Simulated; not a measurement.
All-electron atom: neutral selenium in [Ar] 3d10 4s2 4p4 (the NIST ground configuration).

Calculated with a radial shooting solver on a logarithmic mesh with Libxc functionals: Dirac Kohn-Sham, SOGGA, spin-unpolarised, spherical densities, finite nucleus; open shells are shared between the two j in proportion to 2j + 1; Fermi nuclear charge, rms radius 4.14 fm.

Energy parts (eV):
part                       energy
total                  -66074.138
kinetic                 67655.029
electron-nucleus      -159599.341
Hartree                 28209.181
exchange-correlation    -2339.007

Orbitals (lengths in bohr, moments of r in powers of bohr; r(max) is where P^2 peaks; r(90%) holds 90 % of the orbital's charge):
orbital	occ.	eigenvalue (eV)	<r>	<1/r>	r(max)	r(90%)	small-component weight
1s1/2	2	-12490.71	0.04410	34.54	0.02881	0.0789	1.52e-02
2s1/2	2	-1605.009	0.1958	7.680	0.1647	0.303	2.98e-03
2p1/2	2	-1440.215	0.1686	7.647	0.1296	0.276	2.97e-03
2p3/2	4	-1398.505	0.1724	7.411	0.1327	0.281	2.90e-03
3s1/2	2	-212.9346	0.5743	2.498	0.5027	0.857	7.05e-04
3p1/2	2	-156.5831	0.5827	2.378	0.4949	0.892	6.54e-04
3p3/2	4	-150.7110	0.5933	2.321	0.5035	0.908	6.36e-04
3d3/2	4	-53.5120	0.6282	2.040	0.4509	1.04	5.13e-04
3d5/2	6	-52.6175	0.6326	2.025	0.4537	1.05	5.08e-04
4s1/2	2	-17.1866	1.796	0.7384	1.511	2.69	9.56e-05
4p1/2	1.33333	-6.6813	2.264	0.5835	1.787	3.52	6.12e-05
4p3/2	2.66667	-6.3042	2.315	0.5697	1.823	3.60	5.87e-05

The highest occupied level is 4p3/2 at -6.304 eV. The density falls to 0.001 e/bohr^3 at r = 4.27 bohr. For comparison, the ionisation energy in NIST's Atomic Spectra Database is 9.752 eV (measured). In exact Kohn-Sham theory the highest level is minus the ionisation energy, but local and semilocal functionals leave it too shallow, through self-interaction and a potential that decays too fast; potentials with the right tail come closer.

Beside tabulated values, note that spin-unpolarised runs miss the spin-polarisation part of the exchange energy of open shells.

The calculation behind this took 0.09 s on one thread (processor not recorded).
